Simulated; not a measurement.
All-electron atom: Cr+ in [Ar] 3d5. Method: scalar-relativistic Kohn-Sham, r2SCAN, spin-polarised, spherical densities, finite nucleus; open shells are filled with parallel spins first; meta-GGA in the generalised Kohn-Sham scheme; Fermi nuclear charge, rms radius 3.6452 fm; computed with a radial shooting solver on a logarithmic mesh with Libxc functionals.

Local quantities along the radius. ELF = 1/(1 + alpha^2) is the electron localisation function; alpha = (tau - tau_W)/tau_unif compares the Pauli kinetic energy density with that of the uniform gas (summed over spins). tau is taken from the large components.

```
   r/bohr * ELF (the largest magnitude, 1, reaches the edge; | marks zero)
 0.002688 |                                                      *
 0.003055 |                                                      *
 0.003444 |                                                      *
 0.003914 |                                                      *
 0.004413 |                                                      *
 0.005016 |                                                      *
 0.005656 |                                                      *
 0.006428 |                                                      *
 0.007306 |                                                      *
 0.008237 |                                                      *
 0.009362 |                                                      *
  0.01056 |                                                      *
    0.012 |                                                      *
  0.01353 |                                                      *
  0.01537 |                                                      *
  0.01733 |                                                      *
   0.0197 |                                                      *
  0.02239 |                                                      *
  0.02525 |                                                      *
  0.02869 |                                                      *
  0.03235 |                                                     *
  0.03677 |                                                     *
  0.04146 |                                                    *
  0.04712 |                                                   *
  0.05312 |                                               *
  0.06038 |                                         *
  0.06862 |                                *
  0.07737 |                       *
  0.08794 |                 *
  0.09915 |              *
   0.1127 |               *
   0.1271 |                    *
   0.1444 |                           *
   0.1628 |                                   *
   0.1851 |                                         *
   0.2103 |                                            *
   0.2371 |                                             *
   0.2695 |                                            *
   0.3039 |                                        *
   0.3454 |                             *
   0.3894 |                *
   0.4426 |        *
    0.499 |        *
   0.5672 |                *
   0.6446 |                              *
   0.7268 |                                       *
    0.826 |                                          *
   0.9314 |                                           *
    1.059 |                                          *
    1.193 |                                       *
    1.356 |                                 *
    1.529 |                          *
    1.738 |                   *
    1.976 |             *
    2.228 |         *
    2.532 |     *
    2.854 |   *
    3.244 |  *
    3.658 |*
    4.157 |*
    4.687 *
    5.327 *
```

On this mesh the ELF has minima near r = 0.099, 0.44 bohr, which separate the shells, and maxima near 0.24 (0.84), 0.93 (0.80).

Self-consistent cycle (total energy in hartree, residual of the potential): 1: -1049.699807, 2e+00; 2: -1050.445360, 1e+00; 3: -1050.669183, 5e-01; 4: -1050.664182, 3e-01; 5: -1050.687251, 8e-02; 6: -1050.688743, 2e-02; 7: -1050.688893, 1e-03; 8: -1050.688893, 5e-05; 9: -1050.688893, 3e-05; 10: -1050.688893, 3e-05; 11: -1050.688892, 1e-05; 12: -1050.688892, 4e-06; 13: -1050.688892, 8e-07.

The calculation behind this took 0.15 s on one thread (processor not recorded).
